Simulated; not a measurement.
One change: `C=[C](F)[AlH][OH]` becomes `C=C(C)F`.

PBE0-D4/def2-TZVP geometries, multiplicity 1. Each molecule was computed in one conformer, which needn't be the lowest.

| property | `C=[C](F)[AlH][OH]` |
| --- | --- |
| ideal-gas entropy at 298 K and 1 bar (rigid rotor, harmonic PBE0-D4/def2-TZVP) / J/(mol·K) | 340 |
| size of the dipole moment (ωB97M-V/def2-TZVPP) / D | 1.90 |
| HOMO energy (PBE/def2-TZVPP) / eV | -6.42 |
| HOMO energy (B3LYP/def2-TZVPP) / eV | -7.40 |
| HOMO–LUMO gap (PBE0/def2-TZVPP) / eV | 6.35 |
| size of the dipole moment (B3LYP/def2-TZVPP) / D | 1.86 |

(1) What does the change do to each property? (Best estimate.)

Answers

(1) The calculation gave: 
| property | `C=C(C)F` | shift |
| --- | --- | --- |
| ideal-gas entropy at 298 K and 1 bar (rigid rotor, harmonic PBE0-D4/def2-TZVP) / J/(mol·K) | 283 | -57 |
| size of the dipole moment (ωB97M-V/def2-TZVPP) / D | 1.55 | -0.35 |
| HOMO energy (PBE/def2-TZVPP) / eV | -6.10 | 0.32 |
| HOMO energy (B3LYP/def2-TZVPP) / eV | -7.12 | 0.28 |
| HOMO–LUMO gap (PBE0/def2-TZVPP) / eV | 7.84 | 1.49 |
| size of the dipole moment (B3LYP/def2-TZVPP) / D | 1.56 | -0.30 |

With PBE0 the HOMO rises by 0.31 eV and the LUMO rises by 1.80 eV, so the gap widens by about 1.49 eV. PBE moves the HOMO by 0.32 eV and ωB97M-V by 0.28 eV. Dipoles are sizes alone; their direction can turn.

B3LYP here is the variant with VWN-RPA as its local correlation; programs differ in this.

Positive LUMOs are unbound, so they and the gaps depend on the basis.

Wall-clock times of runs on species here (9 atoms): PBE0-D4/def2-TZVPP single point (2 runs), 1.4 to 2.3 s each; B97M-V/def2-TZVPP single point (2 runs), 4.1 to 5.5 s each; wB97M-V/def2-TZVPP single point (2 runs), 5.5 to 7.5 s each; PBE0-D4/def2-TZVP relaxation (2 runs), 11 to 24 s each; PBE0-D4/def2-TZVP vibrational analysis (2 runs), 53 s to 1.7 min each. They ran on 2 to 4 threads of Arm Neoverse V1 or Intel Xeon Platinum 8581C. The hosts were shared, and the program was a development build.
